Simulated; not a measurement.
Program: an electronic-structure code.

A structure relaxed at PBE0-D4/def2-TZVP, charge 0, multiplicity 1:

```xyz
8

C    -0.440   -0.539   -0.879
Ta    0.335    0.429    0.850
F    -1.095    1.310    1.656
F     1.173   -0.887    1.869
S     1.767    1.830    0.066
H    -1.188   -1.282   -0.576
H    -0.910    0.184   -1.553
H     0.357   -1.044   -1.433
```

**Question.** Give its formula and SMILES.

**Answer.** CH3F2STa, `[CH3][Ta]([F])([F])=[S]`.

**Question.** Point group (tolerance 0.08 Å, 0.16 Å for H)?

**Answer.** Cs.

**Question.** Summarise the bond lengths by kind.

**Answer.** 1 × C–Ta 2.128 Å; 3 × C–H 1.094 to 1.097 Å; 2 × F–Ta 1.863 Å; 1 × S–Ta 2.151 Å.

Wall time of a run on this molecule: PBE0-D4/def2-TZVP vibrational analysis, 97 s. It ran on 4 threads of Arm Neoverse V2. Shared host; development build.
